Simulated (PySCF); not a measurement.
## Nuclear repulsion and electron count by hand

System: C$_{2}$H (SMILES [C-]#C), charge -1, singlet, geometry from GFN2-xTB. Level: MP2/cc-pVTZ (PySCF). Sums are taken with unrounded values, so a last digit can differ.

Coordinates (Å):

```
atom        x        y         z
----  -------  -------  --------
C1    0.00000  0.00000  -0.47996
C2    0.00000  0.00000   0.74606
H3    0.00000  0.00000  -1.59657
```

Task: Work out the nuclear repulsion energy and the numbers of alpha and beta electrons.

Result: In atomic units each pair adds Z_i Z_j / r_ij, with r in bohr (1 bohr = 0.529177 Å).
| pair | r (Å) | r (bohr) | Z_i Z_j | term (Eh) |
|---|---|---|---|---|
| C1-C2 | 1.2260 | 2.3168 | 36 | 15.5383 |
| C1-H3 | 1.1166 | 2.1101 | 6 | 2.8435 |
| C2-H3 | 2.3426 | 4.4269 | 6 | 1.3553 |
The sum is 19.7372 Eh; PySCF gives 19.7372 Eh. The atomic numbers add up to 13, so at charge -1 there are 14 electrons; multiplicity 1 means 0 unpaired, so 7 alpha and 7 beta.
